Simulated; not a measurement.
**Nudged elastic band run: F$_{2}$GeH$_{2}$**

Input:

```yaml
crystal:
  periodic: [false, false, false]
  atoms:
    - { symbol: Ge, position_ang: [0.203411, -0.056031, 0.239576] }
    - { symbol: H, position_ang: [0.21124, 0.063844, 1.763594] }
    - { symbol: F, position_ang: [1.844571, -0.011922, -0.304225] }
    - { symbol: F, position_ang: [-0.529698, 1.373039, -0.401946] }
    - { symbol: H, position_ang: [-0.474824, -1.262831, -0.409099] }
basis:
  gaussian: { orbitals: def2-SVP }
hamiltonian:
  xc: pbe0
neb:
  order_check: false
  images: 7
  f_tol: 0.05
  max_iterations: 60
  final_atoms:
    - { symbol: Ge, position_ang: [-0.61177566, -0.637052, 0.63442455] }
    - { symbol: H, position_ang: [1.11589551, 0.79176158, 0.34678879] }
    - { symbol: F, position_ang: [1.57821206, -0.00414395, 0.620119] }
    - { symbol: F, position_ang: [-0.43348649, 1.12780092, 0.14837544] }
    - { symbol: H, position_ang: [-0.39414542, -1.17226755, -0.86180777] }
  initial_path:
    images:
      - { positions_ang: [[0.203411, -0.056031, 0.239576], [0.21124, 0.063844, 1.763594], [1.844571, -0.011922, -0.304225], [-0.529698, 1.373039, -0.401946], [-0.474824, -1.262831, -0.409099]] }
      - { positions_ang: [[0.15248028, -0.04205586, 0.1797963], [0.40014153, 0.04813134, 1.68741141], [1.83642019, -0.00889507, -0.10299849], [-0.59540528, 1.37236898, -0.44112289], [-0.53893671, -1.26345039, -0.43518633]] }
      - { positions_ang: [[0.10154955, -0.02808071, 0.12001661], [0.58904306, 0.03241868, 1.61122882], [1.82826938, -0.00586813, 0.09822802], [-0.66111257, 1.37169896, -0.48029978], [-0.60304942, -1.26406978, -0.46127367]] }
      - { positions_ang: [[0.05061883, -0.01410557, 0.06023691], [0.77794459, 0.01670602, 1.53504622], [1.82011857, -0.0028412, 0.29945452], [-0.72681985, 1.37102893, -0.51947666], [-0.66716214, -1.26468918, -0.487361]] }
      - { positions_ang: [[-0.0003119, -0.00013043, 0.00045722], [0.96684612, 0.00099335, 1.45886363], [1.81196776, 0.00018573, 0.50068103], [-0.79252713, 1.37035891, -0.55865355], [-0.73127485, -1.26530857, -0.51344833]] }
      - { positions_ang: [[-0.15317784, -0.15936082, 0.15894905], [1.00410847, 0.19868541, 1.18084492], [1.75352883, -0.00089669, 0.53054052], [-0.70276697, 1.30971941, -0.3818963], [-0.64699249, -1.24204832, -0.60053819]] }
      - { positions_ang: [[-0.30604378, -0.31859121, 0.31744089], [1.04137082, 0.39637747, 0.90282621], [1.69508991, -0.00197911, 0.56040001], [-0.61300681, 1.24907991, -0.20513906], [-0.56271014, -1.21878806, -0.68762805]] }
      - { positions_ang: [[-0.45890972, -0.4778216, 0.47593272], [1.07863316, 0.59406953, 0.6248075], [1.63665098, -0.00306153, 0.5902595], [-0.52324665, 1.18844042, -0.02838181], [-0.47842778, -1.19552781, -0.77471791]] }
      - { positions_ang: [[-0.61177566, -0.637052, 0.63442455], [1.11589551, 0.79176158, 0.34678879], [1.57821206, -0.00414395, 0.620119], [-0.43348649, 1.12780092, 0.14837544], [-0.39414542, -1.17226755, -0.86180777]] }
```

Launched with:

```bash
$ dft run input.yaml --threads 1 --pin off --max-ram 2048MiB --backend cpu --events-out ev --progress --plain --runs-dir out
```

Output, in part (warnings, iteration lines, the closing report on the highest movable image, with atoms numbered from 0):

```
NEB end point (image 0): max|allowed force component| = 2.396e-2 eV/Å (the criterion of neb.relax_end_points is 1.000e-2)
NEB end point (image 8): max|allowed force component| = 1.634e-2 eV/Å (the criterion of neb.relax_end_points is 1.000e-2)
NEB iter   1: max|band force component| = 8.922e0 eV/Å  barrier→ = 4.2968 eV  barrier← = 2.9033 eV  Δτ_max = 0.1943 Å  (221 SCF iters)
NEB iter   2: max|band force component| = 2.029e0 eV/Å  barrier→ = 2.7753 eV  barrier← = 1.3818 eV  Δτ_max = 0.1907 Å  (226 SCF iters)
NEB iter   3: max|band force component| = 1.434e0 eV/Å  barrier→ = 2.5849 eV  barrier← = 1.1915 eV  Δτ_max = 0.1930 Å  (210 SCF iters)
NEB iter   4: max|band force component| = 1.163e0 eV/Å  barrier→ = 2.7439 eV  barrier← = 1.3505 eV  Δτ_max = 0.1974 Å  (210 SCF iters)
NEB iter   5: max|band force component| = 3.363e0 eV/Å  barrier→ = 2.7722 eV  barrier← = 1.3788 eV  Δτ_max = 0.0836 Å  (217 SCF iters)
NEB iter   6: max|band force component| = 2.272e0 eV/Å  barrier→ = 2.7675 eV  barrier← = 1.3741 eV  Δτ_max = 0.1028 Å  (198 SCF iters)
NEB iter   7: max|band force component| = 1.414e0 eV/Å  barrier→ = 2.6763 eV  barrier← = 1.2829 eV  Δτ_max = 0.1039 Å  (199 SCF iters)
NEB iter   8: max|band force component| = 6.529e-1 eV/Å  barrier→ = 2.5615 eV  barrier← = 1.1681 eV  Δτ_max = 0.0488 Å  (199 SCF iters)
NEB iter   9: max|band force component| = 1.364e0 eV/Å  barrier→ = 2.4520 eV  barrier← = 1.0586 eV  CI = image 3  Δτ_max = 0.1497 Å  (205 SCF iters)
NEB iter  10: max|band force component| = 1.392e0 eV/Å  barrier→ = 2.6832 eV  barrier← = 1.2897 eV  CI = image 3  Δτ_max = 0.0553 Å  (205 SCF iters)
NEB iter  11: max|band force component| = 3.307e-1 eV/Å  barrier→ = 2.6427 eV  barrier← = 1.2492 eV  CI = image 3  Δτ_max = 0.0184 Å  (202 SCF iters)
NEB iter  12: max|band force component| = 1.401e-1 eV/Å  barrier→ = 2.6376 eV  barrier← = 1.2441 eV  CI = image 3  Δτ_max = 0.0172 Å  (188 SCF iters)
NEB iter  13: max|band force component| = 7.217e-2 eV/Å  barrier→ = 2.6357 eV  barrier← = 1.2423 eV  CI = image 3  Δτ_max = 0.0060 Å  (176 SCF iters)
NEB iter  14: max|band force component| = 1.946e-2 eV/Å  barrier→ = 2.6355 eV  barrier← = 1.2421 eV  CI = image 3  Δτ_max = 0.0000 Å  (351 SCF iters)
Total energy: -61959.80705424 eV, -2276.9809113776 hartree
Atom 0 at    -0.239886    -0.089551     0.336937 Å, force     0.028000     0.010897     0.015786 eV/Å
Atom 1 at     0.979775     0.056929     1.411691 Å, force    -0.009131     0.004757    -0.014156 eV/Å
Atom 2 at     1.751751     0.018138     0.380567 Å, force    -0.011784    -0.016852     0.005124 eV/Å
Atom 3 at    -0.677896     1.336808    -0.556997 Å, force    -0.013337     0.004453    -0.000927 eV/Å
Atom 4 at    -0.559044    -1.216226    -0.684298 Å, force     0.006252    -0.003255    -0.005827 eV/Å
Dipole moment:    -0.230546    -0.355715     0.271405 e Å
```

It converged. Neighbouring images differ by up to 1.2 eV, so the band resolves the path poorly. A vibrational analysis at the climbing image gives one clearly imaginary mode, 1318i cm⁻¹: a first-order saddle point. The orbitals stay closed-shell, which can raise the energy where a bond breaks towards radicals; this wasn't checked here.

Final band (atoms are numbered from 1 in the order of the input):

```csv
image,path coordinate (Å),energy (kcal/mol),Ge1–H2 (Å),H2–F3 (Å)
0,0.00,0.0,1.53,2.64
1,0.43,8.0,1.52,2.23
2,0.85,36.2,1.53,1.75
3,1.28,60.8,1.63,1.29
4,1.79,42.4,2.15,0.95
5,2.30,38.8,2.71,0.93
6,2.81,37.8,2.78,0.93
7,3.33,35.0,2.61,0.93
8,3.84,32.1,2.26,0.96
```

The run took 79 s on 1 thread of AMD EPYC 9B45 (Zen 5) (shared host), peak memory 0.15 GiB.
